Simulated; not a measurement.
All-electron atom: neutral californium in [Rn] 5f10 7s1 6d1 (not the ground configuration).

Method: scalar-relativistic Kohn-Sham, BLYP, spin-unpolarised, spherical densities, finite nucleus; Fermi nuclear charge, rms radius 5.84 fm (estimated from 0.836 A^(1/3) + 0.57 fm); computed with a radial shooting solver on a logarithmic mesh with Libxc functionals.

Energy parts (hartree):
total: -32914.1817
kinetic: 39786.9075
electron-nucleus: -84313.5762
Hartree: 12143.6492
exchange-correlation: -531.1622

Orbitals (lengths in bohr, moments of r in powers of bohr; <r^-3> diverges for s and p1/2; r(90%) holds 90 % of the orbital's charge):
| orbital | occ. | eigenvalue (hartree) | <r^2> | r(90%) | <r^-3> | <r> |
|---|---|---|---|---|---|---|
| 1s | 2 | -4979.407 | 0.0002179 | 0.0231 | - | 0.01240 |
| 2s | 2 | -954.3681 | 0.003227 | 0.0815 | - | 0.05199 |
| 2p | 6 | -774.3133 | 0.002991 | 0.0809 | 62460 | 0.04935 |
| 3s | 2 | -245.7509 | 0.02069 | 0.198 | - | 0.1343 |
| 3p | 6 | -196.4880 | 0.02278 | 0.210 | 15540 | 0.1400 |
| 3d | 10 | -157.7537 | 0.01908 | 0.198 | 1623 | 0.1278 |
| 4s | 2 | -64.82622 | 0.09419 | 0.413 | - | 0.2890 |
| 4p | 6 | -48.77251 | 0.1119 | 0.453 | 4224 | 0.3140 |
| 4d | 10 | -34.02766 | 0.1212 | 0.479 | 407.2 | 0.3247 |
| 4f | 14 | -18.92498 | 0.1159 | 0.485 | 93.38 | 0.3156 |
| 5s | 2 | -14.74345 | 0.3881 | 0.830 | - | 0.5893 |
| 5p | 6 | -9.62697 | 0.4991 | 0.947 | 1072 | 0.6669 |
| 5d | 10 | -4.63559 | 0.6785 | 1.12 | 86.26 | 0.7729 |
| 5f | 10 | -0.13772 | 1.865 | 1.98 | 9.568 | 1.209 |
| 6s | 2 | -2.04865 | 1.900 | 1.86 | - | 1.303 |
| 6p | 6 | -0.87636 | 3.138 | 2.43 | 156.5 | 1.665 |
| 6d | 1 | -0.02767 | 23.66 | 7.39 | 2.424 | 4.223 |
| 7s | 1 | -0.14633 | 17.89 | 5.90 | - | 3.957 |

The highest occupied level is 6d at -0.753 eV. The density falls to 0.001 e/bohr^3 at r = 4.96 bohr. The electron density at the nucleus is 1.15e+07 e/bohr^3 (large components only).

Cost: the run behind this took 0.29 s on one thread (processor not recorded).
